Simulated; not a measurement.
A set of 12 reactions (carbene extrusion), with CCSD(T)/CBS values in kJ/mol:

```csv
reaction,ΔE
`C[BH][GeH2][Cl]` → `[BH2][GeH2][Cl]` + `[CH2]` (triplet),494.3
`ClC(Cl)C(Cl)Cl` → `Cl[C]Cl` + `ClCCl`,303.1
`OC(O)CF` → `[CH]F` + `OCO`,386.2
`CO[CH2][GaH][OH]` → `[CH2]` (triplet) + `C[O][GaH][OH]`,311.5
`OC[SiH](F)F` → `[CH2]` (triplet) + `O[SiH](F)F`,240.2
`CC(C)S` → `[CH2]` (triplet) + `CCS`,443.5
`OBCCO` → `[CH2]` (triplet) + `OBCO`,442.8
`CC(F)(F)CF` → `CC(F)F` + `[CH]F`,382.3
`CC[Se]C` → `[CH2]` (triplet) + `CC[SeH]`,435.0
`C[N](C)[InH][OH]` → `[CH2]` (triplet) + `C[NH][InH][OH]`,411.5
`C=NB(C)[SiH3]` → `C=NB[SiH3]` + `[CH2]` (triplet),475.3
`C[Si](F)(Cl)C#N` → `[CH2]` (triplet) + `N#C[SiH](F)Cl`,498.4
```

Computed with an electronic-structure code on PBE0-D4/def2-TZVP structures; ΔE is electronic, products minus reactants. CCSD(T)/CBS adds triple-zeta CCSD(T) − MP2 to the extrapolated MP2 energy (def2 sets, frozen cores). This one scheme is used for every species. DFT in def2-TZVPP. Triplets are unrestricted, without spin–orbit coupling. Elements past krypton have def2 core potentials. For Ga, Ge, In, Se outer-core shells are correlated without core-valence functions, which leaves a few kJ/mol of doubt a bond. Scalar relativity is left out up to krypton. One conformer a species, not always the lowest.

**Question.** Give the mean, mean absolute and largest difference (level minus CCSD(T)/CBS, kJ/mol) for: PBE-D4, PBE0-D4, B2PLYP, r2SCAN, PBE0, HF/def2-TZVPP, MP2/def2-TZVPP, SCS-MP2/def2-TZVPP, CCSD/def2-TZVPP, CCSD(T)/def2-TZVPP, HF/def2-QZVPP, MP2/def2-QZVPP, HF/CBS(def2), CCSD/CBS(def2). (Estimate.)

**Answer.** The calculation gave: 
| level | mean | mean absolute | largest |
| --- | --- | --- | --- |
| PBE-D4 | 8.5 | 10.9 | 26.2 |
| PBE0-D4 | 4.2 | 7.1 | 22.4 |
| B2PLYP | -9.9 | 9.9 | -18.2 |
| r2SCAN | -14.6 | 21.3 | -26.7 |
| PBE0 | -2.2 | 8.3 | 16.9 |
| HF/def2-TZVPP | -125.3 | 125.3 | -156.8 |
| MP2/def2-TZVPP | 6.6 | 8.8 | 29.7 |
| SCS-MP2/def2-TZVPP | 1.7 | 3.3 | 11.4 |
| CCSD/def2-TZVPP | -19.5 | 19.5 | -25.4 |
| CCSD(T)/def2-TZVPP | -10.1 | 10.1 | -13.4 |
| HF/def2-QZVPP | -125.8 | 125.8 | -157.4 |
| MP2/def2-QZVPP | 12.2 | 12.3 | 32.8 |
| HF/CBS(def2) | -125.9 | 125.9 | -157.6 |
| CCSD/CBS(def2) | -9.4 | 9.4 | -12.7 |

The largest T1 diagnostic in the set is 0.020, for `Cl[C]Cl` (customary mark 0.02).

CCSD(T)/CBS is a level of theory with its own doubt, and the functionals carry their triple-zeta basis error, so these figures describe this set and don't rank the functionals.

Wall times of runs on species here (3 to 13 atoms): PBE-D4/def2-TZVPP single point (27 runs), 0.5 to 5 s each on 2 to 4 threads, plus one NVIDIA H100 GPU for one of the runs; CCSD(T)/def2-QZVPP single point (6 runs), 3.1 to 30 s each on 2 to 4 threads, plus one NVIDIA H100 GPU for 2 of the runs; PBE0-D4/def2-TZVP relaxation (27 runs), 2.4 to 80 s each on 2 to 4 threads, plus one NVIDIA H100 GPU for 3 of the runs; PBE0-D4/def2-TZVP vibrational analysis (19 runs), 1.9 s to 3.7 min each on 2 to 4 threads, plus one NVIDIA H100 GPU for 3 of the runs. They ran on various AMD EPYC, Arm Neoverse and Intel Xeon processors (where recorded). Some hosts and some GPUs were shared, so the times are rough. The program was a development build.
